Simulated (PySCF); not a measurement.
**A series of derivatives of C[N+]1(C)[BH2-]CCC1**

Parent skeleton `[CH3:1][N+:2]1([CH3:3])[BH2-:4][CH2:5][CH2:6][CH2:7]1`; one hydrogen on atom 6 is replaced by X. Hydrogens on one atom are averaged.

Single conformer, equivalent nuclei averaged, relativity neglected, gas phase. Geometry from PBE0-D3(BJ)/def2-SVP; PBE0/pcSseg-1 with gauge-including orbitals; PySCF 2.14.

δ = σ(ref) − σ, references computed at the same level: TMS for ¹³C (184.41 ppm) and ¹H (31.27 ppm); ¹⁵N (265.67 ppm) vs NH3; BF3·OEt2 for ¹¹B (100.73 ppm).

Parent (X = H): C1 49.7, N2 71.4, C3 49.7, B4 -6.1, C5 10.3, C6 25.8, C7 66.1, H(C1) 2.37, H(C3) 2.37 ppm. Effects are Δδ = δ(X) − δ(H), positive for deshielding.

Question: Order these by the shift of C3, most shielded first.
A. X = F
B. X = N(SiH3)2
C. X = CH=NMe

Answer: C (-1.3 ppm), A (+3.0 ppm), B (+5.4 ppm).

Question: Order these by the shift of C6, most shielded first.
A. X = N(SiH3)2
B. X = cPr
C. X = F
D. X = nPr
E. X = C(S)CH3
F. X = CH=NMe

Answer: D (+15.5 ppm), F (+20.5 ppm), B (+22.4 ppm), A (+32.4 ppm), E (+40.2 ppm), C (+69.6 ppm).

Question: Order these by the shift of C7, most shielded first.
A. X = CH=NMe
B. X = allyl
C. X = nPr

Answer: A (+1.8 ppm), B (+4.7 ppm), C (+6.5 ppm).

Experimental scales use liquid or dissolved standards, which lie at an offset from isolated NH3 (liquid NH3: subtract about 20 ppm).

Run times: 9 timed runs behind this (PBE0/pcSseg-1 NMR shielding; inputs of 21 to 30 atoms) took 24 s to 3 min of wall time each (median 55 s), on one thread of various AMD EPYC, Arm Neoverse and Intel Xeon processors (where recorded). Some hosts were shared with other jobs.
